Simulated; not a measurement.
HO4S, charge -1, singlet, at a GFN2-xTB geometry (a state made from the parent by changing its charge) (a gas-phase anion, which may not be bound at this level); WB97M-V/6-311G** run with an electronic-structure code.

Input for the program:
Input:
```yaml
crystal:
  periodic: [false, false, false]
  atoms:
    - {symbol: O, position_ang: [-0.62050133, 1.34233342, -0.06705270]}
    - {symbol: S, position_ang: [-0.13544151, -0.02776763, 0.02131746]}
    - {symbol: O, position_ang: [0.02178019, -0.49165105, 1.39326587]}
    - {symbol: O, position_ang: [-0.77967893, -0.96380427, -0.87265814]}
    - {symbol: O, position_ang: [1.43686759, 0.08496572, -0.51912808]}
    - {symbol: H, position_ang: [1.69932377, 0.66953173, 0.18350485]}
basis:
  gaussian:
    orbitals: 6-311G__.json
hamiltonian:
  xc: {name: wB97M-V}
total_charge: -1
```
The basis file holds 6-311G** in the JSON format of the Basis Set Exchange.

Output, abridged:

```
Functional definition: wB97M-V
919 factors; their error is unknown
196 factors; integrals over basis functions are off by at most 7.8e-6 eV
mean field evaluation 1: about -19031.4010 eV, gradient 7.1e1 eV
mean field evaluation 2: about -19030.0981 eV, gradient 8.3e1 eV
mean field evaluation 4: about -19039.9577 eV, gradient 2.6e0 eV
mean field evaluation 8: about -19039.9232 eV, gradient 2.6e-2 eV
mean field -19039.92321635 eV, -699.7042724773 hartree, gradient 2.3e-5 eV, S^2 0.000000; 0 other end points of the search recorded, 0 dependent functions left out
reference -19039.92325697 eV, -699.7042739702 hartree; 25, 25 occupied and 80, 80 virtual orbitals, 919 factors
Total energy: -19039.92325697 eV, -699.7042739702 hartree
```
